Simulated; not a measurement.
`C[O][In]([CH3])[CH](C)C` and `C[O][In]([CH3])[SH]` differ in one atom or group.

PBE0-D4/def2-TZVP geometries, multiplicity 1. Each molecule was computed in one conformer, which needn't be the lowest.

Elements past krypton have def2 core potentials.

| property | `C[O][In]([CH3])[CH](C)C` |
| --- | --- |
| size of the dipole moment (ωB97M-V/def2-TZVPP) / D | 2.39 |
| size of the dipole moment (PBE/def2-TZVPP) / D | 2.16 |
| LUMO energy (B3LYP/def2-TZVPP) / eV | -1.07 |
| HOMO–LUMO gap (B3LYP/def2-TZVPP) / eV | 5.52 |
| LUMO energy (PBE0/def2-TZVPP) / eV | -0.80 |
| HOMO energy (ωB97M-V/def2-TZVPP) / eV | -9.03 |

(1) Give the same properties after the change, and the shifts. (Best estimate.)

Answers

(1) Computed: 
| property | `C[O][In]([CH3])[SH]` | shift |
| --- | --- | --- |
| size of the dipole moment (ωB97M-V/def2-TZVPP) / D | 2.65 | 0.26 |
| size of the dipole moment (PBE/def2-TZVPP) / D | 2.51 | 0.35 |
| LUMO energy (B3LYP/def2-TZVPP) / eV | -1.22 | -0.15 |
| HOMO–LUMO gap (B3LYP/def2-TZVPP) / eV | 5.68 | 0.16 |
| LUMO energy (PBE0/def2-TZVPP) / eV | -0.91 | -0.11 |
| HOMO energy (ωB97M-V/def2-TZVPP) / eV | -9.42 | -0.39 |

With PBE0 the HOMO falls by 0.34 eV and the LUMO falls by 0.11 eV, so the gap widens by about 0.23 eV. PBE moves the HOMO by -0.37 eV and ωB97M-V by -0.39 eV. Dipoles are sizes alone; their direction can turn.

B3LYP here is the variant with VWN-RPA as its local correlation; programs differ in this.

Positive LUMOs are unbound, so they and the gaps depend on the basis.

Wall times of runs on species here (12 to 20 atoms): PBE0-D4/def2-TZVPP single point (2 runs), 3 to 4.6 s each; B97M-V/def2-TZVPP single point (2 runs), 5.5 to 7 s each; wB97M-V/def2-TZVPP single point (2 runs), 4.5 to 11 s each; PBE0-D4/def2-TZVP relaxation (2 runs), 45 to 53 s each; PBE0-D4/def2-TZVP vibrational analysis, 90 s. They ran on one NVIDIA H100 GPU, with 2 threads of AMD EPYC 7R13. The hosts and some GPUs were shared, so the times are rough. The program was a development build.
